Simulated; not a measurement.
Values are calculated unless marked as measured or tabulated.
The thorium ion Th12+, 78 electrons, occupied as [Xe] 4f14 5d10. Level of theory: Dirac Kohn-Sham, PBE, spin-unpolarised, spherical densities, finite nucleus; Fermi nuclear charge, rms radius 5.7848 fm (a radial shooting solver on a logarithmic mesh with Libxc functionals).

Unscreened Slater integrals over Kohn-Sham orbitals (hartree). Large and small components are both included. Empty in this configuration: 6s1/2.

| integral | value |
|---|---|
| F0(5d5/2,5d5/2) | 0.98990 |
| F2(5d5/2,5d5/2) | 0.52907 |
| F4(5d5/2,5d5/2) | 0.36207 |
| F0(5d5/2,5d3/2) | 1.0027 |
| F2(5d5/2,5d3/2) | 0.53508 |
| G2(5d5/2,5d3/2) | 0.53366 |
| G4(5d5/2,5d3/2) | 0.36525 |
| F0(5d5/2,5p3/2) | 1.0499 |
| F2(5d5/2,5p3/2) | 0.55525 |
| G1(5d5/2,5p3/2) | 0.69720 |
| G3(5d5/2,5p3/2) | 0.44148 |
| F0(5d5/2,5p1/2) | 1.0888 |
| G3(5d5/2,5p1/2) | 0.40873 |
| F0(5d5/2,6s1/2) | 0.75408 |
| G2(5d5/2,6s1/2) | 0.14318 |
| F0(5d3/2,5d3/2) | 1.0162 |
| F2(5d3/2,5d3/2) | 0.54241 |
| F0(5d3/2,5p3/2) | 1.0660 |
| F2(5d3/2,5p3/2) | 0.56712 |
| G1(5d3/2,5p3/2) | 0.71814 |
| G3(5d3/2,5p3/2) | 0.45507 |
| F0(5d3/2,5p1/2) | 1.1077 |
| G1(5d3/2,5p1/2) | 0.68237 |
| F0(5d3/2,6s1/2) | 0.75863 |
| G2(5d3/2,6s1/2) | 0.13155 |
| F0(5p3/2,5p3/2) | 1.1259 |
| F2(5p3/2,5p3/2) | 0.60942 |
| F0(5p3/2,5p1/2) | 1.1777 |
| G2(5p3/2,5p1/2) | 0.60626 |
| F0(5p3/2,6s1/2) | 0.77524 |
| G1(5p3/2,6s1/2) | 0.084116 |
| F0(5p1/2,5p1/2) | 1.2414 |
| F0(5p1/2,6s1/2) | 0.78937 |
| G1(5p1/2,6s1/2) | 0.068778 |
| F0(6s1/2,6s1/2) | 0.65584 |

Timing: the calculation behind this took 0.28 s (wall time) on one thread (processor not recorded).
